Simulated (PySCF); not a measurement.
Compound: C6H8N2.
Cartesian coordinates in Å at the GFN2-xTB level; atoms count from 1:
```
atom  x, y, z in Å
C1     3.915    0.503   -0.398
C2     2.792    0.323   -1.088
N3     1.588    0.190   -0.444
C4     0.525    0.021   -1.123
C5    -0.727   -0.119   -0.504
C6    -1.837   -0.246   -0.046
C7    -3.098   -0.383    0.664
N8    -2.977   -0.302    2.113
H9     4.868    0.610   -0.884
H10    3.893    0.546    0.677
H11    2.800    0.278   -2.182
H12    0.514   -0.028   -2.225
H13   -3.783    0.406    0.334
H14   -3.548   -1.350    0.413
H15   -2.574    0.590    2.381
H16   -2.359   -1.031    2.454
```

Computed at PBE0/pcSseg-1 (PySCF, non-relativistic), with Q(14N) = 0.02044 b: N3, 14N (I = 1): χzz = -5.501 MHz, η = 0.403; N8, 14N (I = 1): χzz = -5.667 MHz, η = 0.227.

Task: Where would the pure quadrupole (NQR) lines of 14N at N3 fall for the rigid, isolated species?

Result: From ν± = (3/4)|χ|(1 ± η/3) and ν0 = |χ|η/2: ν+ 4.681 MHz, ν− 3.572 MHz, ν0 1.109 MHz (imine nitrogen).

Task: Find the zero-field quadrupole resonance frequencies of 14N at N8.

Result: From ν± = (3/4)|χ|(1 ± η/3) and ν0 = |χ|η/2: ν+ 4.572 MHz, ν− 3.929 MHz, ν0 0.643 MHz (primary amine nitrogen).

In a crystal, neighbours and librations shift these lines. GFN2-xTB bond lengths can be off by several hundredths of an ångström, more for odd bonds, and the gradients follow them. With so small a basis the couplings can be 20 % off.

These values come from a run that also computed NMR shieldings. Hardware: one thread of an Arm Neoverse V1, shared host with 32 logical CPUs at a one-minute load of 9.6. Cost: 22 s, 0.87 GiB resident at most.

One conformer stands for the species.
